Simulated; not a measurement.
Input (B3LYP/def2-TZVPD):

Input:
```yaml
crystal:
  periodic: [false, false, false]
  atoms:
    - {symbol: Ge, position_ang: [0.00000000, 0.00000000, 0.00000000]}
basis:
  gaussian:
    orbitals: def2-TZVPD
hamiltonian:
  xc: {name: B3LYP}
total_charge: -1
magnetization: {spin_polarized: true, initial_magnetization: 3}
scf: {lower_state_search: full}
```

Output:

```
Functional definition: B3LYP
integrals: 0.01 GiB planned
338 factors; integrals over basis functions are off by at most 7.9e-5 eV
mean field: 0.15 GiB planned
mean field evaluation 1: about -56517.3888 eV, gradient 1.9e1 eV
mean field evaluation 2: about -56517.3906 eV, gradient 1.9e1 eV
mean field evaluation 4: about -56517.9502 eV, gradient 5.5e-1 eV
mean field evaluation 8: about -56517.9523 eV, gradient 7.2e-4 eV
mean field evaluation 16: about -56517.4207 eV, gradient 1.3e1 eV
mean field evaluation 32: about -56517.8299 eV, gradient 6.5e0 eV
mean field -56517.95227356 eV, -2076.9964368092 hartree, gradient 2.4e-6 eV, S^2 3.750668; 2 other end points of the search recorded, 0 dependent functions left out
reference -56517.95241816 eV, -2076.9964421234 hartree; 18, 15 occupied and 36, 39 virtual orbitals, 338 factors
Total energy: -56517.95241816 eV, -2076.9964421234 hartree
```
